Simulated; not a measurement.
Reactions of `O[Si]([SiH3])(Cl)Cl`.

Computed with an electronic-structure code on PBE0-D4/def2-TZVP structures; ΔE is electronic, products minus reactants. CCSD(T)/CBS is the MP2 limit (def2-TZVPP, def2-QZVPP) plus CCSD(T) − MP2 in def2-TZVPP, frozen cores. This one scheme is used for every species. For Ga, Ge outer-core shells are correlated without core-valence functions, which leaves a few kJ/mol of doubt a bond. Scalar relativity is left out up to krypton. Each species was taken in one conformer, which may not be the lowest.

(1) Order these by ΔE at CCSD(T)/CBS, lowest first. (An estimate is asked.)
A. `O[Si]([SiH3])(Cl)Cl` + SiH₄ → `O[Si]([SiH3])([SiH3])Cl` + HCl
B. `O[Si]([SiH3])(Cl)Cl` + `CC(C)(C)C` → `C[Si]([SiH3])(Cl)Cl` + tert-butanol
C. `O[Si]([SiH3])(Cl)Cl` + `N[SiH2]C[SiH](N)F` → `O[Si](F)([SiH3])Cl` + `N[SiH2]C[SiH](N)Cl`
D. `O[Si]([SiH3])(Cl)Cl` + `[OH][GeH2][O][SiH](O)O` → `O[SiH2][Si](O)(Cl)Cl` + `O[SiH2][O][GeH2][OH]`
E. `O[Si]([SiH3])(Cl)Cl` + `[F][AlH][O][SiH3]` → `O[Si](F)(Cl)Cl` + `[SiH3][O][AlH][SiH3]`
F. `O[Si]([SiH3])(Cl)Cl` + `[OH][Ga]([Cl])[Cl]` → `[SiH3][O][Ga]([Cl])[Cl]` + `O[SiH](Cl)Cl`
G. `O[Si]([SiH3])(Cl)Cl` + `CC[SiH2]O` → `CC[SiH2]O[SiH3]` + `O[SiH](Cl)Cl`
H. `O[Si]([SiH3])(Cl)Cl` + `OB(Cl)O[SiH3]` → `O[Si](Cl)(Cl)O[SiH3]` + `OB([SiH3])Cl`

Largest T1 diagnostic: 0.013, for `OB([SiH3])Cl`.

Answers

(1) G (-1.12 eV), F (-1.03 eV), C (-0.05 eV), H (+0.12 eV), E (+0.45 eV), D (+0.54 eV), A (+1.15 eV), B (+1.29 eV).

Wall times of runs on species here: PBE0-D4/def2-TZVP vibrational analysis (13 runs), 1.5 s to 3.5 min each. They ran on 2 to 4 threads of various AMD EPYC, Arm Neoverse and Intel Xeon processors (where recorded), plus one NVIDIA H100 GPU for one of the runs. Some shared hosts and GPUs; development build.
